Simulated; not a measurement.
Start from `BNC(C)C` and change one atom or group to get `C[CH](C)[Cd][NH2]`.

PBE0-D4/def2-TZVP geometries, multiplicity 1. Each molecule was computed in one conformer, which needn't be the lowest.

Elements past krypton have def2 core potentials.

| property | `BNC(C)C` |
| --- | --- |
| size of the dipole moment (PBE/def2-TZVPP) / D | 2.24 |
| HOMO energy (ωB97M-V/def2-TZVPP) / eV | -10.18 |
| LUMO energy (B3LYP/def2-TZVPP) / eV | 0.03 |
| size of the dipole moment (ωB97M-V/def2-TZVPP) / D | 2.09 |
| HOMO–LUMO gap (B3LYP/def2-TZVPP) / eV | 7.63 |
| size of the dipole moment (B3LYP/def2-TZVPP) / D | 2.10 |

(1) Give the same properties after the change, and the shifts. (An estimate is asked.)

Results:

(1) The program gave:
| property | `C[CH](C)[Cd][NH2]` | shift |
| --- | --- | --- |
| size of the dipole moment (PBE/def2-TZVPP) / D | 1.26 | -0.98 |
| HOMO energy (ωB97M-V/def2-TZVPP) / eV | -8.56 | 1.62 |
| LUMO energy (B3LYP/def2-TZVPP) / eV | -0.50 | -0.53 |
| size of the dipole moment (ωB97M-V/def2-TZVPP) / D | 1.38 | -0.71 |
| HOMO–LUMO gap (B3LYP/def2-TZVPP) / eV | 5.59 | -2.04 |
| size of the dipole moment (B3LYP/def2-TZVPP) / D | 1.37 | -0.73 |

With PBE0 the HOMO rises by 1.52 eV and the LUMO falls by 0.47 eV, so the gap narrows by about 1.99 eV. PBE moves the HOMO by 1.50 eV and ωB97M-V by 1.62 eV. Dipoles are sizes alone; their direction can turn.

B3LYP here is the variant with VWN-RPA as its local correlation; programs differ in this.

Positive LUMOs are unbound, so they and the gaps depend on the basis.

Wall-clock times of runs on species here (14 to 15 atoms): PBE0-D4/def2-TZVPP single point (2 runs), 2.7 to 15 s each on 2 to 4 threads; PBE0-D4/def2-TZVP vibrational analysis, 2.9 min on 4 threads. The processor was Arm Neoverse V2 (where recorded). Some hosts were shared, and the program was a development build.
